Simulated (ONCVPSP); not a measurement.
**Logarithmic derivatives: Br, ONCV**

| Quantity | Value |
| --- | --- |
| Element | Br |
| Generator | ONCVPSP 4.0.1 |
| Type | optimised norm-conserving Vanderbilt (ONCV) |
| Functional | PBE |
| Relativity | scalar-relativistic |
| Frozen core | [Ar] 3d10 |
| Valence charge | 7 |
| Reference configuration | 4s2 4p5 |
| Partial waves | 4s: rc 1.25 bohr, ncon 4, nbas 8, qcut 6.1 1/bohr, 1 projector; 4p: rc 1.45 bohr, ncon 5, nbas 9, qcut 5.2 1/bohr, 2 projectors, debl 1.5 Ha |
| Local potential | polynomial inside 0.90 bohr (lpopt 5, dvloc0 6 Ha) |
| Core correction | Teter function, fcfact 4.5, rcfact 1.2 |

The phase is arctan(r·R′/R) of the radial function R(r), unwrapped; energies in Ha, scanned from -2 to 5 Ha. A pole is an energy at which the radial function vanishes at the test radius. The pseudo phase is shifted by a multiple of π to meet the all-electron one at the reference energy, and phase errors are pseudo minus all-electron; the curves can meet again beyond the range given. Levels narrower than the energy grid can be missing from the lists of poles.

| channel | radius (bohr) | reference energy (Ha) | poles, all-electron | poles, pseudo | unbroken range about the reference energy with phases within 0.05 rad | phase error 1 Ha above the reference energy (rad) |
| --- | --- | --- | --- | --- | --- | --- |
| s | 1.27 | -0.74 | none | -1.14 | above -1.0 | +0.013 |
| p | 1.48 | -0.29 | 3.87 | 3.68 | below 4.5 | -0.000 |

Note: ghosts flagged at negative energy: s at -31.1 eV; no localised positive-energy state flagged. A true bound ghost makes a file unfit for plane-wave use.

Phases in the p channel:

```json
{"E (Ha)": "-1.98", "all-electron": "0.875", "pseudo": "0.872"}
{"E (Ha)": "-1.62", "all-electron": "0.724", "pseudo": "0.721"}
{"E (Ha)": "-1.26", "all-electron": "0.498", "pseudo": "0.496"}
{"E (Ha)": "-0.90", "all-electron": "0.170", "pseudo": "0.169"}
{"E (Ha)": "-0.54", "all-electron": "-0.235", "pseudo": "-0.235"}
{"E (Ha)": "-0.18", "all-electron": "-0.610", "pseudo": "-0.610"}
{"E (Ha)": "0.18", "all-electron": "-0.885", "pseudo": "-0.885"}
{"E (Ha)": "0.54", "all-electron": "-1.070", "pseudo": "-1.070"}
{"E (Ha)": "0.90", "all-electron": "-1.196", "pseudo": "-1.196"}
{"E (Ha)": "1.26", "all-electron": "-1.286", "pseudo": "-1.286"}
{"E (Ha)": "1.62", "all-electron": "-1.353", "pseudo": "-1.353"}
{"E (Ha)": "1.98", "all-electron": "-1.405", "pseudo": "-1.406"}
{"E (Ha)": "2.34", "all-electron": "-1.448", "pseudo": "-1.449"}
{"E (Ha)": "2.70", "all-electron": "-1.483", "pseudo": "-1.485"}
{"E (Ha)": "3.06", "all-electron": "-1.513", "pseudo": "-1.518"}
{"E (Ha)": "3.42", "all-electron": "-1.540", "pseudo": "-1.548"}
{"E (Ha)": "3.78", "all-electron": "-1.565", "pseudo": "-1.579"}
{"E (Ha)": "4.14", "all-electron": "-1.588", "pseudo": "-1.615"}
{"E (Ha)": "4.50", "all-electron": "-1.611", "pseudo": "-1.662"}
{"E (Ha)": "4.86", "all-electron": "-1.633", "pseudo": "-1.746"}
```

Timing: the ONCVPSP run behind this took 2.5 s of wall time on one thread (processor not recorded).
